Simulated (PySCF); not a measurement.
Bonds: Nb1-Se2, Nb1-O3, Nb1-O8, Nb1-O13, O3-Si4, O8-Si9, O13-Si14. Si4 carries H5, H6, H7; Si9 carries H10, H11, H12; Si14 carries H15, H16, H17.

Geometry: PBE0-D3(BJ)/def2-SVP; GIAO shifts from PySCF, gas phase, scalar relativity only through the core potential, averaged over equivalent atoms.

At KT2/pcSseg-1 (def2-TZVP on Nb) (249 basis functions, 100 s wall time on 1 thread of an Arm Neoverse V1, shared host):
```csv
atoms,δ (ppm)
Se2,1791.5
O3/O8/O13,282.2
Si4/Si9/Si14,-7.6
H5/H6/H7/H10/H11/H12/H15/H16/H17,5.49
```

Chemical shifts δ = σref − σ; ⁷⁷Se (σref 1721.33) against Me2Se; ¹⁷O (σref 330.66) vs H2O; ²⁹Si (σref 361.05), ¹H (σref 31.18) against TMS, all at this level.

Problem. Predict the values at PBE0/pcSseg-1 (def2-TZVP on Nb) on the same geometry.

Solution. 
```
                           atoms  δ at PBE0/pcSseg-1 (def2-TZVP on Nb)  change
                             Se2                                2119.1  +327.6
                       O3/O8/O13                                 275.6    -6.6
                    Si4/Si9/Si14                                 -11.6    -4.0
H5/H6/H7/H10/H11/H12/H15/H16/H17                                  5.35   -0.14
```

References, each an isolated molecule treated in the same way: ⁷⁷Se (σref 1769.71) against Me2Se; ¹⁷O (σref 334.56) vs H2O; ²⁹Si (σref 351.99), ¹H (σref 31.27) against TMS.

The largest change is at Se2 (selenium bonded to Nb). Cost: 249 basis functions, 99 s wall time on 1 thread of an Arm Neoverse V1, shared host.

Nb is described by an effective core potential, so it has no shielding of its own here; spin–orbit effects on the atoms bonded to it, which can be large, are absent, and the values of these neighbours are rough. Relativistic effects, spin–orbit coupling among them, are left out; they matter for Se and for the light atoms bonded to it. Unscaled 17O shifts of doubly bonded oxygen tend to come out too high, by tens of ppm or more. Experimental scales use liquid or dissolved standards, which lie at an offset from isolated H2O (liquid H2O: subtract about 36 ppm).
